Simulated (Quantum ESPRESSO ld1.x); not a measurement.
Sc2+, 19 electrons, occupied as [Ar] 3d1. Method: Dirac Kohn-Sham, PBE, spin-unpolarised, spherical densities, point nucleus; open shells are shared between the two j in proportion to 2j + 1; speed of light set to 13703.6 atomic units (100 times the physical value, a model run); computed with ld1.x of Quantum ESPRESSO 7.5.

Unscreened Slater integrals over Kohn-Sham orbitals (cm^-1). Large and small components are both included.

F0(3d3/2,3d3/2): 129620
F2(3d3/2,3d3/2): 59469
F0(3d3/2,3d5/2): 129620
F2(3d3/2,3d5/2): 59469
G2(3d3/2,3d5/2): 59469
G4(3d3/2,3d5/2): 36901
F0(3d3/2,3p1/2): 146610
G1(3d3/2,3p1/2): 85379
F0(3d3/2,3p3/2): 146610
F2(3d3/2,3p3/2): 68349
G1(3d3/2,3p3/2): 85379
G3(3d3/2,3p3/2): 51083
F0(3d3/2,3s1/2): 150930
G2(3d3/2,3s1/2): 63908
F0(3d5/2,3d5/2): 129620
F2(3d5/2,3d5/2): 59469
F4(3d5/2,3d5/2): 36901
F0(3d5/2,3p1/2): 146610
G3(3d5/2,3p1/2): 51083
F0(3d5/2,3p3/2): 146610
F2(3d5/2,3p3/2): 68349
G1(3d5/2,3p3/2): 85379
G3(3d5/2,3p3/2): 51083
F0(3d5/2,3s1/2): 150930
G2(3d5/2,3s1/2): 63908
F0(3p1/2,3p1/2): 170350
F0(3p1/2,3p3/2): 170350
G2(3p1/2,3p3/2): 85596
F0(3p1/2,3s1/2): 176370
G1(3p1/2,3s1/2): 117310
F0(3p3/2,3p3/2): 170350
F2(3p3/2,3p3/2): 85596
F0(3p3/2,3s1/2): 176370
G1(3p3/2,3s1/2): 117310
F0(3s1/2,3s1/2): 183090

Time and hardware: the calculation behind this took 0.6 s of wall time on one thread (processor not recorded).
